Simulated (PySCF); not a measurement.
C2H8S2Si (SMILES C[Si](C)(S)S), singlet, at a GFN2-xTB geometry.

Input for PySCF:
```python
from pyscf import gto, scf, dft, solvent

mol = gto.Mole()
mol.atom = '''
    C    -1.35146882   -1.16209131   -1.16716395
    Si    0.05567012   -0.27547083   -0.24775450
    C     1.76061901   -1.02520021   -0.62455401
    S    -0.31720582   -0.33135737    1.89576304
    S     0.05641551    1.82589495   -0.77203489
    H    -2.32392566   -0.77522206   -0.87334459
    H    -1.34427330   -2.23011564   -0.96894568
    H    -1.25140257   -1.02203429   -2.23911366
    H     1.78095891   -2.09102553   -0.41578077
    H     2.54115729   -0.55467056   -0.03208941
    H     2.01281672   -0.88631800   -1.67134172
    H    -0.28449079   -1.64916086    1.99368970
    H    -0.19247855    2.27628649    0.44614664
'''
mol.basis = '6-31g'
mol.verbose = 4
mol.build()

mf = dft.RKS(mol)
mf.xc = 'pbe0'
mf = mf.PCM()
mf.with_solvent.method = 'IEF-PCM'
mf.with_solvent.eps = 19.264
mf.kernel()
```

Q: What is the computed HOMO-LUMO gap (PBE0/6-31G, IEF-PCM(2-propanol) in PySCF)?

A: 7.85 eV

Q: Predict the number of basis functions from PBE0/6-31G, IEF-PCM(2-propanol).

A: 73

Q: What nuclear repulsion energy does PBE0/6-31G, IEF-PCM(2-propanol) give?

A: 361.3634 Eh

Q: Estimate the total energy that PBE0/6-31G, IEF-PCM(2-propanol) returns for this input.

A: -1166.3265 Eh
